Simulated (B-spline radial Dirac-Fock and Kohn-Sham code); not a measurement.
# Form factor and incoherent scattering function of Mt⁴⁺

System: Mt⁴⁺ in the configuration 1s2 2s2 2p6 3s2 3p6 3d10 4s2 4p6 4d10 4f14 5s2 5p6 5d10 5f14 6s2 6p6 6d5 (predicted ground configuration).

Model: Dirac-Fock densities. Program: a radial finite-basis atomic code. f₀ is the Fourier transform of the spherical electron density, S the Waller-Hartree incoherent function, and s = sin θ/λ.

```
s (Å⁻¹)       f₀       S
      0  105.000   0.000
   0.05  104.118   0.894
    0.1  101.619   3.238
   0.15   97.878   6.302
    0.2   93.370   9.483
   0.25   88.533  12.517
    0.3   83.693  15.370
   0.35   79.049  18.077
    0.4   74.701  20.668
   0.45   70.683  23.153
    0.5   66.995  25.531
    0.6   60.523  29.947
    0.7   55.085  33.946
    0.8   50.491  37.625
    0.9   46.588  41.045
      1   43.249  44.228
    1.1   40.365  47.191
    1.2   37.842  49.966
    1.4   33.568  55.038
    1.6   29.948  59.438
    1.8   26.739  63.103
      2   23.871  66.127
    2.5   18.303  72.070
      3   14.959  76.982
    3.5   13.011  81.210
      4   11.592  84.681
      5    9.055  89.595
      6    7.021  92.853
```

f₀ starts at the number of electrons, 105, and has fallen to half at s ≈ 0.76 Å⁻¹. The sum of ⟨r²⟩ over the electrons is 48.54 bohr².

Values without a named source are computed, but for edge energies of neutral atoms, which are taken from tables.
